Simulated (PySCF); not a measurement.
Vertical excitations of a molecule C3H5NOSi from TDA-CAM-B3LYP/def2-SVPD in PySCF 2.14.0, as energy in eV (oscillator strength): 6.89 (0.007), 6.98 (0.001), 7.06 (0.007), 7.30 (0.034), 7.48 (0.000), 7.50 (0.080), 7.63 (0.484), 7.80 (0.002), 7.86 (0.012), 8.01 (0.002). Lowest triplet (TDA): 4.10 eV. The structure is a stationary point at PBE-D3(BJ)/def2-SVP. Other conformers were not sampled.

Task: Pick the molecule that these values belong to.
A) C=C[SiH2]OC#N
B) N#C/C=C\O[SiH3]
C) O=C1CN=C[SiH2]1
D) O=CC1=N[SiH2]C1

Result: A, C=C[SiH2]OC#N
